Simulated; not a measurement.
The gradient vanishes at this geometry of SiFCl3 (point group C3v).

```xyz
5

Si     0.0000    -0.0445     0.0654
Cl     1.6680    -0.2990    -1.0597
Cl     0.0000     1.7832     0.9444
Cl    -1.6680    -0.2990    -1.0597
F      0.0000    -1.1409     1.2051
```
Charge 0, spin multiplicity 1.

A frequency calculation with B3LYP (VWN5)/def2-TZVP, restricted follows. What does it show?

Minimum. Vibrational wavenumbers (cm⁻¹): 159, 159, 231, 273, 273, 448 (the lowest ones).
